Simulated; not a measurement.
Gas-phase electronic energies from the program, PBE0-D4/def2-TZVP geometries. CCSD(T)/CBS is the MP2 limit (def2-TZVPP, def2-QZVPP) plus CCSD(T) − MP2 in def2-TZVPP, frozen cores. Functionals use def2-TZVPP. Each species was taken in one conformer, which may not be the lowest.

Reaction (redistribution): `C[Si](C)(N)F` + `NC(F)(F)O[SiH3]` → `C[Si](C)(N)N` + `FC(F)(F)O[SiH3]`

```
          level  ΔE (kJ/mol)
      r2SCAN-D4        107.1
        ωB97M-V        108.0
         B2PLYP        111.4
         r2SCAN        107.5
  HF/def2-TZVPP        107.4
CCSD/def2-TZVPP        107.8
 MP2/def2-QZVPP        111.1
   HF/CBS(def2)        107.7
```

Question: What does CCSD(T)/CBS give? (Best estimate.)

Answer: the program gave: +110.2 kJ/mol. The listed levels differ from it by -3.1, -2.2, 1.2, -2.7, -2.8, -2.4, 0.9, -2.5 kJ/mol.

Largest T1 diagnostic among the species: 0.012.

CCSD(T)/CBS has its own doubt, a few kJ/mol and more with outer-core shells, so smaller differences from it don't rank the levels.

Wall times of runs on species here (9 to 15 atoms): PBE0-D4/def2-TZVPP single point (4 runs), 1.4 to 3.1 s each; CCSD(T)/def2-TZVPP single point (4 runs), 92 s to 3.4 min each. They ran on 4 threads of various AMD EPYC, Arm Neoverse and Intel Xeon processors. The hosts were shared, and the program was a development build.
